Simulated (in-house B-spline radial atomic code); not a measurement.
Inner levels of oganesson as electrons are removed. A shift is the extra binding of the orbital against the neutral atom ([Rn] 5f14 6d10 7s2 7p6). The density at the nucleus is averaged over the nuclear charge. Computed with an all-electron radial atomic-structure program (B-spline basis): Dirac-Hartree-Fock, jj configuration that fills j = l - 1/2 first, finite nuclei.

For ions that NIST doesn't list, the configuration is carried over from the isoelectronic series.

A number in brackets counts the electrons of a j subshell.

```json
{"ion": "Og87+", "configuration": "[Ar] 3d10 4s2 4p1/2(1)", "shift of 2p1/2 (eV)": "6756.69", "shift of 2s1/2 (eV)": "6718.68", "shift of 1s1/2 (eV)": "6857.43", "radius of 2p1/2 (bohr)": "0.02737", "radius of 2s1/2 (bohr)": "0.036044", "radius of 1s1/2 (bohr)": "0.008822", "Σ<r²> (bohr²)": "0.34609", "change of density at nucleus (bohr⁻³)": "-110076"}
{"ion": "Og88+", "configuration": "[Ar] 3d10 4s2", "shift of 2p1/2 (eV)": "6943.11", "shift of 2s1/2 (eV)": "6904.44", "shift of 1s1/2 (eV)": "7078.62", "radius of 2p1/2 (bohr)": "0.027365", "radius of 2s1/2 (bohr)": "0.036034", "radius of 1s1/2 (bohr)": "0.0088213", "Σ<r²> (bohr²)": "0.30576", "change of density at nucleus (bohr⁻³)": "-202051"}
{"ion": "Og89+", "configuration": "[Ar] 3d10 4s1", "shift of 2p1/2 (eV)": "7125.57", "shift of 2s1/2 (eV)": "7077.65", "shift of 1s1/2 (eV)": "7277.8", "radius of 2p1/2 (bohr)": "0.027357", "radius of 2s1/2 (bohr)": "0.036031", "radius of 1s1/2 (bohr)": "0.008821", "Σ<r²> (bohr²)": "0.26358", "change of density at nucleus (bohr⁻³)": "-559336"}
{"ion": "Og90+", "configuration": "[Ar] 3d10", "shift of 2p1/2 (eV)": "7309.1", "shift of 2s1/2 (eV)": "7251.82", "shift of 1s1/2 (eV)": "7478.27", "radius of 2p1/2 (bohr)": "0.02735", "radius of 2s1/2 (bohr)": "0.036027", "radius of 1s1/2 (bohr)": "0.0088207", "Σ<r²> (bohr²)": "0.22185", "change of density at nucleus (bohr⁻³)": "-921467"}
{"ion": "Og91+", "configuration": "[Ar] 3d3/2(4) 3d5/2(5)", "shift of 2p1/2 (eV)": "7605.26", "shift of 2s1/2 (eV)": "7542.65", "shift of 1s1/2 (eV)": "7775.27", "radius of 2p1/2 (bohr)": "0.027344", "radius of 2s1/2 (bohr)": "0.036016", "radius of 1s1/2 (bohr)": "0.0088208", "Σ<r²> (bohr²)": "0.20866", "change of density at nucleus (bohr⁻³)": "-903330"}
{"ion": "Og92+", "configuration": "[Ar] 3d3/2(4) 3d5/2(4)", "shift of 2p1/2 (eV)": "7903.78", "shift of 2s1/2 (eV)": "7835.71", "shift of 1s1/2 (eV)": "8074.71", "radius of 2p1/2 (bohr)": "0.027339", "radius of 2s1/2 (bohr)": "0.036005", "radius of 1s1/2 (bohr)": "0.0088208", "Σ<r²> (bohr²)": "0.19571", "change of density at nucleus (bohr⁻³)": "-884966"}
{"ion": "Og93+", "configuration": "[Ar] 3d3/2(4) 3d5/2(3)", "shift of 2p1/2 (eV)": "8204.66", "shift of 2s1/2 (eV)": "8130.99", "shift of 1s1/2 (eV)": "8376.6", "radius of 2p1/2 (bohr)": "0.027333", "radius of 2s1/2 (bohr)": "0.035994", "radius of 1s1/2 (bohr)": "0.0088209", "Σ<r²> (bohr²)": "0.18299", "change of density at nucleus (bohr⁻³)": "-866369"}
{"ion": "Og94+", "configuration": "[Ar] 3d3/2(4) 3d5/2(2)", "shift of 2p1/2 (eV)": "8507.91", "shift of 2s1/2 (eV)": "8428.49", "shift of 1s1/2 (eV)": "8680.95", "radius of 2p1/2 (bohr)": "0.027327", "radius of 2s1/2 (bohr)": "0.035983", "radius of 1s1/2 (bohr)": "0.0088209", "Σ<r²> (bohr²)": "0.17049", "change of density at nucleus (bohr⁻³)": "-847544"}
{"ion": "Og95+", "configuration": "[Ar] 3d3/2(4) 3d5/2(1)", "shift of 2p1/2 (eV)": "8813.53", "shift of 2s1/2 (eV)": "8728.21", "shift of 1s1/2 (eV)": "8987.75", "radius of 2p1/2 (bohr)": "0.027321", "radius of 2s1/2 (bohr)": "0.035971", "radius of 1s1/2 (bohr)": "0.008821", "Σ<r²> (bohr²)": "0.15821", "change of density at nucleus (bohr⁻³)": "-828490"}
{"ion": "Og96+", "configuration": "[Ar] 3d3/2(4)", "shift of 2p1/2 (eV)": "9121.5", "shift of 2s1/2 (eV)": "9030.13", "shift of 1s1/2 (eV)": "9297", "radius of 2p1/2 (bohr)": "0.027315", "radius of 2s1/2 (bohr)": "0.035959", "radius of 1s1/2 (bohr)": "0.008821", "Σ<r²> (bohr²)": "0.14615", "change of density at nucleus (bohr⁻³)": "-809203"}
{"ion": "Og97+", "configuration": "[Ar] 3d3/2(3)", "shift of 2p1/2 (eV)": "?", "shift of 2s1/2 (eV)": "?", "shift of 1s1/2 (eV)": "?", "radius of 2p1/2 (bohr)": "?", "radius of 2s1/2 (bohr)": "?", "radius of 1s1/2 (bohr)": "?", "Σ<r²> (bohr²)": "?", "change of density at nucleus (bohr⁻³)": "?"}
{"ion": "Og98+", "configuration": "[Ar] 3d3/2(2)", "shift of 2p1/2 (eV)": "?", "shift of 2s1/2 (eV)": "?", "shift of 1s1/2 (eV)": "?", "radius of 2p1/2 (bohr)": "?", "radius of 2s1/2 (bohr)": "?", "radius of 1s1/2 (bohr)": "?", "Σ<r²> (bohr²)": "?", "change of density at nucleus (bohr⁻³)": "?"}
{"ion": "Og99+", "configuration": "[Ar] 3d3/2(1)", "shift of 2p1/2 (eV)": "10107.7", "shift of 2s1/2 (eV)": "10013.1", "shift of 1s1/2 (eV)": "10319", "radius of 2p1/2 (bohr)": "0.027263", "radius of 2s1/2 (bohr)": "0.03591", "radius of 1s1/2 (bohr)": "0.0088211", "Σ<r²> (bohr²)": "0.11451", "change of density at nucleus (bohr⁻³)": "-737980"}
{"ion": "Og100+", "configuration": "[Ne] 3s2 3p6", "shift of 2p1/2 (eV)": "10441.6", "shift of 2s1/2 (eV)": "10345.8", "shift of 1s1/2 (eV)": "10665.5", "radius of 2p1/2 (bohr)": "0.027245", "radius of 2s1/2 (bohr)": "0.035893", "radius of 1s1/2 (bohr)": "0.0088211", "Σ<r²> (bohr²)": "0.10435", "change of density at nucleus (bohr⁻³)": "-713646"}
{"ion": "Og101+", "configuration": "[Ne] 3s2 3p1/2(2) 3p3/2(3)", "shift of 2p1/2 (eV)": "10759.5", "shift of 2s1/2 (eV)": "10646.1", "shift of 1s1/2 (eV)": "11010.7", "radius of 2p1/2 (bohr)": "0.027226", "radius of 2s1/2 (bohr)": "0.035876", "radius of 1s1/2 (bohr)": "0.0088205", "Σ<r²> (bohr²)": "0.090557", "change of density at nucleus (bohr⁻³)": "-685330"}
{"ion": "Og102+", "configuration": "[Ne] 3s2 3p1/2(2) 3p3/2(2)", "shift of 2p1/2 (eV)": "11079.3", "shift of 2s1/2 (eV)": "10948.1", "shift of 1s1/2 (eV)": "11358.2", "radius of 2p1/2 (bohr)": "0.027207", "radius of 2s1/2 (bohr)": "0.035858", "radius of 1s1/2 (bohr)": "0.0088198", "Σ<r²> (bohr²)": "0.076936", "change of density at nucleus (bohr⁻³)": "-656756"}
{"ion": "Og103+", "configuration": "[Ne] 3s2 3p1/2(2) 3p3/2(1)", "shift of 2p1/2 (eV)": "?", "shift of 2s1/2 (eV)": "?", "shift of 1s1/2 (eV)": "?", "radius of 2p1/2 (bohr)": "?", "radius of 2s1/2 (bohr)": "?", "radius of 1s1/2 (bohr)": "?", "Σ<r²> (bohr²)": "?", "change of density at nucleus (bohr⁻³)": "?"}
{"ion": "Og104+", "configuration": "[Ne] 3s2 3p1/2(2)", "shift of 2p1/2 (eV)": "11724.7", "shift of 2s1/2 (eV)": "11557.1", "shift of 1s1/2 (eV)": "12060", "radius of 2p1/2 (bohr)": "0.027169", "radius of 2s1/2 (bohr)": "0.035822", "radius of 1s1/2 (bohr)": "0.0088184", "Σ<r²> (bohr²)": "0.050188", "change of density at nucleus (bohr⁻³)": "-598830"}
{"ion": "Og105+", "configuration": "[Ne] 3s2 3p1/2(1)", "shift of 2p1/2 (eV)": "12102.8", "shift of 2s1/2 (eV)": "11934.6", "shift of 1s1/2 (eV)": "12556.9", "radius of 2p1/2 (bohr)": "0.027167", "radius of 2s1/2 (bohr)": "0.035784", "radius of 1s1/2 (bohr)": "0.0088159", "Σ<r²> (bohr²)": "0.041603", "change of density at nucleus (bohr⁻³)": "-886489"}
```

Fill in the row of Og97+.

shift of 2p1/2 (eV): 9447.65; shift of 2s1/2 (eV): 9355.28; shift of 1s1/2 (eV): 9634.75; radius of 2p1/2 (bohr): 0.027298; radius of 2s1/2 (bohr): 0.035943; radius of 1s1/2 (bohr): 0.008821; Σ<r²> (bohr²): 0.13541; change of density at nucleus (bohr⁻³): -785758.

Fill in the row of Og98+.

shift of 2p1/2 (eV): 9776.37; shift of 2s1/2 (eV): 9682.95; shift of 1s1/2 (eV): 9975.41; radius of 2p1/2 (bohr): 0.027281; radius of 2s1/2 (bohr): 0.035927; radius of 1s1/2 (bohr): 0.0088211; Σ<r²> (bohr²): 0.12486; change of density at nucleus (bohr⁻³): -762018.

Fill in the row of Og103+.

shift of 2p1/2 (eV): 11401.1; shift of 2s1/2 (eV): 11251.7; shift of 1s1/2 (eV): 11708; radius of 2p1/2 (bohr): 0.027188; radius of 2s1/2 (bohr): 0.03584; radius of 1s1/2 (bohr): 0.0088191; Σ<r²> (bohr²): 0.06348; change of density at nucleus (bohr⁻³): -627922.

Timing: 20 timed runs behind this took 0.13 to 3.4 s of wall time each (median 0.29 s), on one thread (processor not recorded).
